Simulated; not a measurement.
`CC(=C=O)CCl` + `[SiH3][SnH3]` → `ClC[SiH2][SnH3]` + `CC=C=O`  (formal exchange of groups at a C–C bond)

Gas-phase electronic energies from the program, PBE0-D4/def2-TZVP geometries. CCSD(T)/CBS is the MP2 limit (def2-TZVPP, def2-QZVPP) plus CCSD(T) − MP2 in def2-TZVPP, frozen cores. Functionals use def2-TZVPP. B3LYP here is the variant with VWN-RPA as its local correlation; programs differ in this. def2 core potentials past Kr. For Sn outer-core shells are correlated without core-valence functions, which leaves a few kJ/mol of doubt a bond. One conformer a species, not always the lowest.

| level | ΔE (kJ/mol) | difference from CCSD(T)/CBS |
| --- | --- | --- |
| PBE0-D4 | -17.2 | 3.6 |
| ωB97X-V | -18.4 | 2.4 |
| B2PLYP | -16.3 | 4.5 |
| PBE0 | -16.4 | 4.4 |
| B3LYP | -15.6 | 5.2 |
| HF/def2-TZVPP | -17.7 | 3.1 |
| CCSD/def2-TZVPP | -17.7 | 3.1 |
| SCS-MP2/def2-QZVPP | -18.0 | 2.8 |
| HF/CBS(def2) | -17.8 | 3.0 |
| CCSD/CBS(def2) | -22.0 | -1.2 |
| CCSD(T)/CBS | -20.8 | 0 |

Largest T1 diagnostic among the species: 0.015.

CCSD(T)/CBS has its own doubt, a few kJ/mol and more with outer-core shells, so smaller differences from it don't rank the levels.

Wall-clock times of runs on species here (8 to 11 atoms): PBE0-D4/def2-TZVPP single point (4 runs), 1.8 to 4 s each; PBE0-D4/def2-TZVP vibrational analysis (3 runs), 58 s to 4.1 min each. They ran on 2 to 4 threads of Arm Neoverse V1 or Arm Neoverse V2 (where recorded). Some hosts were shared, and the program was a development build.
